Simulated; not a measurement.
Input (r2SCANh/def2-TZVPD):

Input:
```yaml
crystal:
  periodic: [false, false, false]
  atoms:
    - {symbol: C, position_ang: [-1.21975165, -0.09660467, 0.10658521]}
    - {symbol: Si, position_ang: [0.60074938, 0.08457571, -0.13028404]}
    - {symbol: H, position_ang: [-1.94892057, 0.22509842, -0.62754448]}
    - {symbol: H, position_ang: [-1.64689214, -0.53887639, 1.00270837]}
    - {symbol: H, position_ang: [1.29292919, -1.23491553, -0.11355452]}
    - {symbol: H, position_ang: [1.21090211, 0.94426164, 0.92285586]}
basis:
  gaussian:
    orbitals: def2-TZVPD
hamiltonian:
  xc: {name: r2SCANh}
magnetization: {spin_polarized: true, initial_magnetization: 2}
output: {forces: true}
```

Output:

```
WARN dft: RAYON_NUM_THREADS=1 ignored (pool sized by the plan → 1); use --threads N
Functional definition: r2SCANh
integrals: 0.03 GiB planned
653 factors; their error is unknown
mean field: 0.44 GiB planned
mean field evaluation 1: about -8971.9233 eV, gradient 2.8e1 eV
mean field evaluation 2: about -8969.4128 eV, gradient 3.3e1 eV
mean field evaluation 4: about -8975.8707 eV, gradient 7.9e-1 eV
mean field evaluation 8: about -8975.8644 eV, gradient 1.9e-1 eV
mean field evaluation 16: about -8975.8646 eV, gradient 3.5e-5 eV
mean field -8975.86456748 eV, -329.8569387956 hartree, gradient 3.5e-5 eV, S^2 2.008720; 0 other end points of the search recorded, 0 dependent functions left out
the calculation of the forces begins
reference -8975.86458043 eV, -329.8569392713 hartree; 13, 11 occupied and 103, 105 virtual orbitals, 653 factors
Total energy: -8975.86458043 eV, -329.8569392713 hartree
Atom 0 at    -1.219752    -0.096605     0.106585 Å, force     0.049974     0.006735    -0.010205 eV/Å
Atom 1 at     0.600749     0.084576    -0.130284 Å, force    -0.073680    -0.021715     0.039827 eV/Å
Atom 2 at    -1.948921     0.225098    -0.627544 Å, force     0.010110    -0.005838     0.013076 eV/Å
Atom 3 at    -1.646892    -0.538876     1.002708 Å, force     0.011199     0.010814    -0.021852 eV/Å
Atom 4 at     1.292929    -1.234916    -0.113555 Å, force     0.001225     0.004312    -0.010751 eV/Å
Atom 5 at     1.210902     0.944262     0.922856 Å, force     0.001173     0.005692    -0.010095 eV/Å
Dipole moment:    -0.157309    -0.016422     0.022079 e Å
```
